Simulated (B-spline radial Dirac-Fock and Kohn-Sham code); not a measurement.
# Conversion-electron coefficients: Ts, 371 keV

Z = 117 (tennessine), transition energy 371 keV. Method: a Dirac-Hartree-Slater potential of the neutral atom with a Latter tail (no hole, which puts coefficients of high multipoles low close above an edge), finite nucleus with surface currents. Computed with a radial B-spline solver. Subshells that would emit electrons below 1 keV are left out.

```
subshell  electron energy (keV)      E4        M1        M2       M3     M4
       K                 154.05   0.277      4.34      6.39     7.06   7.78
      L1                 325.78    1.71     0.999      2.81     7.09   18.9
      L2                 326.62    9.95     0.263     0.660     2.06   6.61
      L3                 340.77   0.848   0.00125     0.175     2.48   16.5
      M1                 358.70   0.646     0.250     0.779     2.21   6.65
      M2                 359.18    3.40    0.0738     0.202    0.685   2.38
      M3                 362.64   0.291  0.000383    0.0579    0.880   6.31
      M4                 363.45  0.0734  1.79e-05   0.00148   0.0208  0.188
      M5                 364.01  0.0313  8.58e-06  3.94e-05  0.00428  0.148
   total                           19.2      6.06      11.5     24.2   72.7
```

Question: For a pure M1 transition, what fraction of decays emits a photon?

Answer: 1/(1 + α) = 0.142 with the total α = 6.06; the total includes the outer subshells that are not listed.
